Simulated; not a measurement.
Reactions of AlFH4O2Si, SMILES `[OH][Al]([F])[O][SiH3]`.

Gas-phase electronic energies from the program, PBE0-D4/def2-TZVP geometries. CCSD(T)/CBS adds triple-zeta CCSD(T) − MP2 to the extrapolated MP2 energy (def2 sets, frozen cores). This one scheme is used for every species. Elements past krypton have def2 core potentials. For Ge, In, Nb, Se outer-core shells are correlated without core-valence functions, which leaves a few kJ/mol of doubt a bond. Scalar relativity is left out up to krypton. Each species was taken in one conformer, which may not be the lowest.

Task: Order these by ΔE at CCSD(T)/CBS, lowest first. (Estimate.)
A. `[OH][Al]([F])[O][SiH3]` + `C[O][Nb](=[NH])([OH])[F]` → `C[O][Al]([F])[O][SiH3]` + `[NH]=[Nb]([OH])([OH])[F]`
B. `[OH][Al]([F])[O][SiH3]` + `CC(O)=S` → `[CH3][Al]([OH])[F]` + `OC(=S)O[SiH3]`
C. `[OH][Al]([F])[O][SiH3]` + H₂Se → `[OH][Al]([F])[SeH]` + `O[SiH3]`
D. `[OH][Al]([F])[O][SiH3]` + `N[CH2][GeH3]` → `[SiH3]N[CH2][GeH3]` + `[OH][Al]([OH])[F]`
E. `[OH][Al]([F])[O][SiH3]` + CH₃OH → `C[O][Al]([OH])[F]` + `O[SiH3]`
F. `[OH][Al]([F])[O][SiH3]` + `[CH3][In]([NH2])[OH]` → `[CH3][In]([NH2])[O][SiH3]` + `[OH][Al]([OH])[F]`
G. `[OH][Al]([F])[O][SiH3]` + H₂ → `[F][AlH][O][SiH3]` + H₂O

Result: F (-4.9 kJ/mol), A (+17.2 kJ/mol), E (+27.3 kJ/mol), C (+38.3 kJ/mol), D (+62.4 kJ/mol), G (+108.2 kJ/mol), B (+142.2 kJ/mol).

Largest T1 diagnostic: 0.021, for `[NH]=[Nb]([OH])([OH])[F]`.

Wall-clock times of runs on species here: PBE0-D4/def2-TZVP vibrational analysis (17 runs), 0.15 s to 4 min each. They ran on 2 to 4 threads of various AMD EPYC, Arm Neoverse and Intel Xeon processors (where recorded), plus one NVIDIA H100 GPU for one of the runs. Some shared hosts and GPUs; development build.
